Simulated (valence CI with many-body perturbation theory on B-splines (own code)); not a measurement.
## Cm64+: magnetic and hyperfine properties of the levels

Calculated by valence CI with perturbative core correlation (CI+MBPT): four valence electrons over a frozen Dirac-Fock core [Ar] 3d10, a basis of 11 s, 11 p, 9 d, 7 f, 5 g, 2 h, 1 i functions for each j, with the one-electron correlation potential Σ1, the two-electron term Σ2, the three-electron term Σ3, Breit, model QED; selected CI, second order for the rest (own B-spline code, finite nucleus).

The last digits are not significant, and no measured levels were compared; by estimate large intervals hold to a few tenths of a per cent, small ones and those within an open d or f shell to about a per cent.

A/g_I is the dipole constant over the nuclear g factor μ/I (μ in nuclear magnetons, uniformly magnetised nucleus), B/Q the quadrupole constant per barn. Both hold the static response of the core; the bare values leave it out. Large factors of s and p1/2 electrons are usually good to 5 to 10 %; those of open d and f shells near neutrality can be off by tens of per cent, and small factors of p3/2, d and f electrons come from cancelling terms and can be off by a factor of two or in sign, in half-filled shells by more. B is blank for J = 1/2, where it vanishes, and for nearly pure S terms. Energies count from the lowest level. Levels with J = 0 are left out.

Levels are named by their leading jj configuration (3d3/2^4 stands for four electrons in 3d with j = 3/2), which in mixed levels can hold well under half, so a name can repeat and another be missing. Letters in brackets count levels of one name in rising energy.

```
                         Level  E (eV)      g  A/g_I (MHz)  A/g_I bare  B/Q (MHz/b)  B/Q bare
        (4s^2 4p1/2 4p3/2) J=1   387.5  1.492      -433000     -424000       182000    178000
        (4s^2 4p1/2 4p3/2) J=2   393.5  1.161       764000      743000       345000    337000
        (4s 4p1/2^2 4p3/2) J=2   546.9  1.513      1870000     1820000       349000    341000
        (4s 4p1/2^2 4p3/2) J=1   567.6  1.110     -1500000    -1460000       202000    198000
        (4s^2 4p1/2 4d3/2) J=2   620.3  0.754       705000      689000        75400     74600
        (4s^2 4p1/2 4d3/2) J=1   648.4  0.843      -586000     -568000        37000     36700
        (4s^2 4p1/2 4d5/2) J=2   713.8  1.284      -362000     -351000        49900     49300
        (4s^2 4p1/2 4d5/2) J=3   715.4  1.105       454000      444000        54200     53500
        (4s 4p1/2^2 4d3/2) J=1   781.6  0.462     -1650000    -1600000        33200     33000
            (4s^2 4p3/2^2) J=2   785.6  1.303       292000      283000        21500     21100
        (4s 4p1/2^2 4d3/2) J=2   787.6  1.132      1670000     1630000        60800     60300
        (4s 4p1/2^2 4d5/2) J=3   871.1  1.336      1180000     1150000        55400     54700
        (4s 4p1/2^2 4d5/2) J=2   882.9  1.035     -1110000    -1070000        43200     42700
    (4s 4p1/2 4p3/2^2) J=2 [a]   927.4  1.552      1160000     1120000        58300     56900
        (4s 4p1/2 4p3/2^2) J=3   940.8  1.320      1680000     1640000         7110      7050
    (4s 4p1/2 4p3/2^2) J=1 [a]   960.6  1.301      1850000     1800000      -254000   -248000
    (4s 4p1/2 4p3/2^2) J=2 [b]   962.1  1.083        -7360       -8230       -29200    -28600
        (4s^2 4p1/2 4f5/2) J=3   963.2  0.816       437000      428000        20500     18400
    (4s 4p1/2 4p3/2^2) J=1 [b]   964.4  1.338       738000      717000       199000    194000
        (4s^2 4p1/2 4f5/2) J=2   972.5  0.877      -408000     -396000         9570      8110
        (4s^2 4p1/2 4f7/2) J=3   993.3  1.195      -289000     -280000        11200      8490
        (4s^2 4p1/2 4f7/2) J=4   993.8  1.077       329000      322000         9670      6620
        (4s^2 4p3/2 4d3/2) J=2  1031.6  1.051        82300       80500       -11300    -11000
        (4s^2 4p3/2 4d3/2) J=3  1033.7  1.077       140000      137000       411000    403000
        (4s^2 4p3/2 4d3/2) J=1  1034.4  1.094       152000      148000      -171000   -167000
        (4s^2 4p3/2 4d5/2) J=4  1095.5  1.241        82500       80700       436000    426000
        (4s^2 4p3/2 4d5/2) J=2  1103.7  1.224        55700       55500      -239000   -233000
        (4s^2 4p3/2 4d5/2) J=3  1120.2  1.208       102000      100000       -21600    -20600
         (4p1/2^2 4p3/2^2) J=2  1120.2  1.305       211000      204000        23100     22600
        (4s^2 4p3/2 4d5/2) J=1  1125.3  1.070       -38900      -34000        56900     55800
        (4s 4p1/2^2 4f5/2) J=2  1125.7  0.642     -1150000    -1110000         3380      1980
        (4s 4p1/2^2 4f5/2) J=3  1127.8  1.060      1140000     1110000         7440      5690
        (4s 4p1/2^2 4f7/2) J=4  1152.5  1.252       886000      864000         -202     -3080
(4s 4p1/2 4p3/2 4d3/2) J=1 [a]  1155.8  1.118       662000      645000      -168000   -165000
```

Run time: the run behind this took 3.2 min on one thread of Intel Xeon Platinum 8488C (Sapphire Rapids). The host was shared, so the time is rough.
